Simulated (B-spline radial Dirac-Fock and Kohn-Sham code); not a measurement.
# Pa: scattering cross sections and density moments

System: the Pa atom, [Rn] 5f1 6d2 7s2 (an excited configuration).

Calculated with a B-spline atomic structure program, using Dirac-Fock densities.

| Item | Value |
| --- | --- |
| Sum of ⟨r⟩ | 59.52 bohr |
| Sum of ⟨r²⟩ | 112.1 bohr² |
| Sum of ⟨1/r⟩ | 771.02 per bohr |
| Langevin diamagnetic susceptibility | -88.8 × 10⁻⁶ cm³/mol |
| Lamb shielding (α²/3)Σ⟨1/r⟩ | 13690 ppm |

Coherent scattering is the Thomson cross section weighted by f₀², without anomalous dispersion; incoherent scattering is Klein-Nishina weighted by S. The Lamb formula is the non-relativistic shielding expression. Electron correlation is left out.

```
hν (keV)  coherent (b)  incoherent (b)  incoherent per electron (b)
       1          5234           1.777                       0.0195
       2          4722           4.182                       0.0460
       5          3399           10.28                        0.113
      10          2120           17.36                        0.191
      50         294.9           35.49                        0.390
     100         96.62           37.32                        0.410
     500         5.356           25.57                        0.281
    1000         1.414           18.99                        0.209
```

Incoherent scattering overtakes coherent scattering between 100 and 500 keV.
